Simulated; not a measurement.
An input meant for Fe(CO)5 (FeC5O5) (charge 0, singlet; with a point charge).

```yaml
crystal:
  periodic: [false, false, false]
  atoms:
    - {symbol: Fe, position_ang: [-0.000121, -0.000013, -0.000074]}
    - {symbol: C, position_ang: [0.004701, -0.019524, 3.394855]}
    - {symbol: O, position_ang: [0.007814, -0.032331, 5.562139]}
    - {symbol: C, position_ang: [-0.005330, 0.017725, -3.395042]}
    - {symbol: O, position_ang: [-0.008823, 0.028654, -5.562341]}
    - {symbol: C, position_ang: [3.384847, 0.026441, -0.005049]}
    - {symbol: O, position_ang: [5.558054, 0.043788, -0.008141]}
    - {symbol: C, position_ang: [-1.713467, 2.919410, 0.018273]}
    - {symbol: O, position_ang: [-2.813061, 4.793946, 0.029910]}
    - {symbol: C, position_ang: [-1.670967, -2.944005, -0.013252]}
    - {symbol: O, position_ang: [-2.743665, -4.834090, -0.021277]}
basis:
  gaussian: {orbitals: pcseg-2, point_charges: [{charge: -1.00, position_ang: [6.361, -0.714, -0.512]}]}
hamiltonian: {xc: {name: wB97X}, pseudopotentials: {relativity: none}}
scf: {omitted_lower_state_checks: [starts]}
output: {forces: true}
```

```sh
$ dft run in.yaml --threads 4 --pin off --events-out ev --progress --plain --max-ram 8704MiB
```

Shortened log:

```
Functional definition: wB97X
  name "wB97X"
  cite "Chai & Head-Gordon, J. Chem. Phys. 128, 084106 (2008) doi:10.1063/1.2834918"
  cite "Becke, J. Chem. Phys. 107, 8554 (1997) doi:10.1063/1.475007"
  parameter omega = 0.3/bohr
  parameter cx = 0.157706
  parameter cx1 = 0.726479
  parameter cx2 = 1.04760
  parameter cx3 = -5.70635
  parameter cx4 = 13.2794
  parameter css1 = -4.33879
  parameter css2 = 18.2308
  parameter css3 = -31.7430
  parameter css4 = 17.2901
  parameter cos1 = 2.37031
  parameter cos2 = -11.3995
  parameter cos3 = 6.58405
  parameter cos4 = -3.78132
  # The coefficients of nought are those of the uniform gas.
  exchange = spin_sum(e_x_unif_sr(omega)*poly(b97_u_x, 1 - cx, cx1, cx2, cx3, cx4)) + cx*exact_x_sr(omega)
      + exact_x_lr(omega)
  correlation = spin_sum(e_c_pw_same_spin*poly(b97_u_same, 1, css1, css2, css3, css4))
      + integral(e_c_pw_opposite_spin*poly(b97_u_opposite, 1, cos1, cos2, cos3, cos4))
these checks for a lower state are left out or cut short: starts
2048 factors; their error is unknown
404 factors; integrals over basis functions are off by at most 3.4e-5 eV
mean field evaluation 1: about -49372.6557 eV, gradient 3.2e2 eV
mean field evaluation 2: about -41763.0126 eV, gradient 1.2e3 eV
mean field evaluation 4: about -49073.5083 eV, gradient 3.8e2 eV
mean field evaluation 8: about -49726.5049 eV, gradient 5.2e1 eV
mean field evaluation 16: about -49746.0136 eV, gradient 8.0e-1 eV
mean field evaluation 32: about -49746.2406 eV, gradient 3.9e-2 eV
mean field evaluation 64: about -49746.3185 eV, gradient 2.1e-3 eV
mean field -49746.31852494 eV, -1828.1434865258 hartree, gradient 9.8e-6 eV, S^2 0.000000; 0 other end points of the search recorded, 0 dependent functions left out
the calculation of the forces begins
reference -49746.31846532 eV, -1828.1434843347 hartree; 48, 48 occupied and 308, 308 virtual orbitals, 2048 factors
Total energy: -49746.31846532 eV, -1828.1434843347 hartree
Atom 0 at    -0.000121    -0.000013    -0.000074 Å, force     0.514567     0.051996    -0.151263 eV/Å
Atom 1 at     0.004701    -0.019524     3.394855 Å, force     0.068071    -0.044197     7.855844 eV/Å
Atom 2 at     0.007814    -0.032331     5.562139 Å, force    -0.034985     0.046356    -7.933766 eV/Å
Atom 3 at    -0.005330     0.017725    -3.395042 Å, force     0.171231    -0.007601    -7.780377 eV/Å
Atom 4 at    -0.008823     0.028654    -5.562341 Å, force    -0.075925    -0.015895     7.896618 eV/Å
Atom 5 at     3.384847     0.026441    -0.005049 Å, force     3.685617     0.306058     0.156525 eV/Å
Atom 6 at     5.558054     0.043788    -0.008141 Å, force     4.525069    -8.469477    -5.572558 eV/Å
Atom 7 at    -1.713467     2.919410     0.018273 Å, force    -3.964452     6.355016     0.133031 eV/Å
Atom 8 at    -2.813061     4.793946     0.029910 Å, force     3.991237    -6.565453    -0.094857 eV/Å
Atom 9 at    -1.670967    -2.944005    -0.013252 Å, force    -3.814552    -6.782953    -0.017477 eV/Å
Atom 10 at    -2.743665    -4.834090    -0.021277 Å, force     3.875713     6.849121     0.021434 eV/Å
Dipole moment:     2.392383    -0.296159    -0.048517 e Å
Checks for a lower state left out: starts
```

In this input the coordinates are in bohr but typed as ångström. The run converged. The result belongs to that input, not to the species as meant.

The calculation behind this (11 atoms in its input) took 83 s (wall time) on 4 threads of Intel Xeon 6975P-C. The host was shared, and the program was a development build.
